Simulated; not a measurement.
Results of a calculation; reference values are marked as such.
Cm IV, 93 electrons, occupied as [Rn] 5f4.5 6d2.5 (fractional occupations, a model configuration). Code: a radial shooting solver on a logarithmic mesh with Libxc functionals. Model: scalar-relativistic Kohn-Sham, PBE, spin-unpolarised, spherical densities, finite nucleus; Fermi nuclear charge, rms radius 5.8153 fm.

Normalised radial functions P(r) = r R(r), r in bohr:

r	5p	6p	6d
0.0006067	0.0030	0.0013	0.0000
0.0008222	0.0048	0.0021	0.0000
0.001114	0.0078	0.0033	0.0000
0.001498	0.0124	0.0053	0.0000
0.00203	0.0200	0.0085	0.0001
0.002752	0.0320	0.0137	0.0002
0.003729	0.0509	0.0217	0.0004
0.005054	0.0799	0.0341	0.0008
0.006795	0.1216	0.0520	0.0017
0.00921	0.1819	0.0777	0.0037
0.01248	0.2604	0.1112	0.0079
0.01692	0.3484	0.1487	0.0163
0.02293	0.4200	0.1791	0.0321
0.03082	0.4249	0.1808	0.0584
0.04177	0.2966	0.1254	0.0987
0.05661	-0.0051	-0.0040	0.1463
0.07673	-0.3953	-0.1702	0.1770
0.104	-0.5987	-0.2536	0.1467
0.1398	-0.3127	-0.1247	0.0248
0.1895	0.4092	0.1857	-0.1564
0.2568	0.8544	0.3532	-0.2462
0.348	0.3127	0.0733	-0.0976
0.4717	-0.8489	-0.4124	0.2162
0.6392	-1.4592	-0.4465	0.3785
0.8594	-1.1039	0.1446	0.1593
1.165	-0.4479	0.8041	-0.3214
1.579	-0.0959	0.9296	-0.7013
2.139	-0.0097	0.5898	-0.7491
2.899	-0.0004	0.2200	-0.5208
3.898	0.0000	0.0473	-0.2437
5.283	0.0000	0.0046	-0.0660
7.16	0.0000	0.0002	-0.0087

5p: eigenvalue -286.15 eV, 3 radial nodes at r = 0.0564, 0.161, 0.379 bohr, <r> = 0.690 bohr, 90 % of the charge inside 0.979 bohr. 6p: eigenvalue -56.487 eV, 4 radial nodes at r = 0.0562, 0.159, 0.364, 0.811 bohr, <r> = 1.58 bohr, 90 % of the charge inside 2.26 bohr. 6d: eigenvalue -26.902 eV, 3 radial nodes at r = 0.146, 0.385, 0.958 bohr, <r> = 2.22 bohr, 90 % of the charge inside 3.25 bohr.

Cost: the run behind this took 0.19 s (wall time) on one thread (processor not recorded).
